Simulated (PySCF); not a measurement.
C$_{4}$H$_{10}$Sb (SMILES C[CH2][Sb][CH2]C), doublet, geometry from GFN2-xTB (the spin is typed, not shown lowest) (core potentials on Sb). Base run: DF-TPSS/def2-SVP run with PySCF.

Here is a job for PySCF.
```python
from pyscf import gto, scf, dft

mol = gto.M(
    atom='''
Sb    0.697952    0.220991    0.173244
C    -0.977078   -0.603237    1.351414
C    -1.098396   -2.105552    1.203281
H    -1.889142   -0.111721    1.017637
H    -0.810807   -0.337584    2.393541
H    -0.199554   -2.603068    1.563473
H    -1.247098   -2.383392    0.161315
H    -1.946759   -2.481089    1.775917
C    -0.456196    0.149423   -1.707177
C    -1.425818    1.306315   -1.829834
H    -0.988853   -0.799533   -1.732004
H     0.253810    0.161224   -2.531797
H    -0.894683    2.256602   -1.835081
H    -2.129724    1.314196   -0.999500
H    -1.997810    1.232128   -2.755026
''',
    basis='def2-svp',
    ecp={'Sb': 'def2-svp'},
    charge=0,
    spin=1,
    verbose=4,
)

mf = dft.UKS(mol)
mf.xc = 'tpss'
mf = mf.density_fit(auxbasis='def2-universal-jkfit')
mf.kernel()
mf.analyze()
```

Variants of this job, named by their change:

```json
[
 {"change": "base", "ΔE vs base (eV)": "0.00", "<S^2>": "0.754", "SCF cycles": "13", "dipole (D)": "0.88"},
 {"change": "charge = 2; multiplicity = 2", "ΔE vs base (eV)": "21.65", "<S^2>": "0.753", "SCF cycles": "18", "dipole (D)": "-"},
 {"change": "charge = -1; multiplicity = 1", "ΔE vs base (eV)": "-0.52", "<S^2>": "0.000", "SCF cycles": "12", "dipole (D)": "-"},
 {"change": "reference = restricted open-shell", "ΔE vs base (eV)": "0.02", "<S^2>": "0.750", "SCF cycles": "12", "dipole (D)": "0.88"},
 {"change": "charge = 0; multiplicity = 4", "ΔE vs base (eV)": "(withheld)", "<S^2>": "(withheld)", "SCF cycles": "15", "dipole (D)": "(withheld)"},
 {"change": "charge = 2; multiplicity = 2; reference = restricted open-shell", "ΔE vs base (eV)": "21.67", "<S^2>": "0.750", "SCF cycles": "17", "dipole (D)": "-"},
 {"change": "charge = 0; multiplicity = 6", "ΔE vs base (eV)": "10.24", "<S^2>": "8.757", "SCF cycles": "14", "dipole (D)": "3.88"},
 {"change": "charge = 1; multiplicity = 1", "ΔE vs base (eV)": "(withheld)", "<S^2>": "0.000", "SCF cycles": "14", "dipole (D)": "-"},
 {"change": "charge = 1; multiplicity = 3", "ΔE vs base (eV)": "8.40", "<S^2>": "2.002", "SCF cycles": "15", "dipole (D)": "-"}
]
```

Problem. Some entries are withheld; supply them.

Solution. 
- charge = 0; multiplicity = 4, ΔE vs base (eV): 4.60
- charge = 0; multiplicity = 4, <S^2>: 3.753
- charge = 0; multiplicity = 4, dipole (D): 1.83
- charge = 1; multiplicity = 1, ΔE vs base (eV): 7.41

Open shells are given as the SCF converged; they aren't shown to be the lowest states, and a large step between rows can be another state.

All states are at the same geometry, so the differences are vertical. Another spin state of an ion may lie lower. Anions depend strongly on diffuse functions, and one that lies above the neutral species isn't bound at this level. A row whose <S^2> is well above S(S+1) is a mixture of spin states.
